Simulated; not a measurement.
Species: Ca. Configuration: [Ar] 4s1 4p1 (not the ground configuration).

Calculated with a radial shooting solver on a logarithmic mesh with Libxc functionals: non-relativistic Kohn-Sham, AM05, spin-polarised, spherical densities, point nucleus; open shells are filled with parallel spins first.

Energy parts (eV):
| part | energy |
|---|---|
| total | -18389.866 |
| kinetic | 18363.354 |
| electron-nucleus | -43558.511 |
| Hartree | 7738.104 |
| exchange-correlation | -932.814 |

Orbitals (lengths in bohr, moments of r in powers of bohr; <r^-3> diverges for s and p1/2; r(90%) holds 90 % of the orbital's charge):
[
 {"orbital": "1s up", "occ.": "1", "eigenvalue (eV)": "-3918.731", "<r^-3>": "-", "r(90%)": "0.138", "<r^4>": "0.0001668"},
 {"orbital": "1s down", "occ.": "1", "eigenvalue (eV)": "-3918.687", "<r^-3>": "-", "r(90%)": "0.138", "<r^4>": "0.0001668"},
 {"orbital": "2s up", "occ.": "1", "eigenvalue (eV)": "-410.7294", "<r^-3>": "-", "r(90%)": "0.572", "<r^4>": "0.04532"},
 {"orbital": "2s down", "occ.": "1", "eigenvalue (eV)": "-410.6880", "<r^-3>": "-", "r(90%)": "0.572", "<r^4>": "0.04530"},
 {"orbital": "2p up", "occ.": "3", "eigenvalue (eV)": "-335.1839", "<r^-3>": "182.7", "r(90%)": "0.543", "<r^4>": "0.03733"},
 {"orbital": "2p down", "occ.": "3", "eigenvalue (eV)": "-335.1378", "<r^-3>": "182.7", "r(90%)": "0.543", "<r^4>": "0.03732"},
 {"orbital": "3s up", "occ.": "1", "eigenvalue (eV)": "-47.6156", "<r^-3>": "-", "r(90%)": "1.74", "<r^4>": "3.988"},
 {"orbital": "3s down", "occ.": "1", "eigenvalue (eV)": "-47.5124", "<r^-3>": "-", "r(90%)": "1.74", "<r^4>": "3.952"},
 {"orbital": "3p up", "occ.": "3", "eigenvalue (eV)": "-29.1090", "<r^-3>": "19.30", "r(90%)": "1.97", "<r^4>": "6.516"},
 {"orbital": "3p down", "occ.": "3", "eigenvalue (eV)": "-28.9848", "<r^-3>": "19.35", "r(90%)": "1.96", "<r^4>": "6.321"},
 {"orbital": "4s up", "occ.": "1", "eigenvalue (eV)": "-4.7324", "<r^-3>": "-", "r(90%)": "5.80", "<r^4>": "480.3"},
 {"orbital": "3d up", "occ.": "0", "eigenvalue (eV)": "-3.1581", "<r^-3>": "0.8974", "r(90%)": "4.11", "<r^4>": "135.5"},
 {"orbital": "4p up", "occ.": "1", "eigenvalue (eV)": "-2.2190", "<r^-3>": "1.079", "r(90%)": "7.42", "<r^4>": "1309"}
]

The highest occupied level is 4p up at -2.219 eV. The configuration is held as typed, so some empty levels lie below it. Spin moment in Bohr magnetons: 2. The electron density at the nucleus is 5298 e/bohr^3. The spin density at the nucleus is 2.036 e/bohr^3 (1s 0.008, 2s -0.001, 3s 0.013, 4s 2.016), a Fermi contact field of 107 T. Virial ratio -V/T = 2.00144.

Run time: the calculation behind this needed 0.21 s on one thread (processor not recorded).
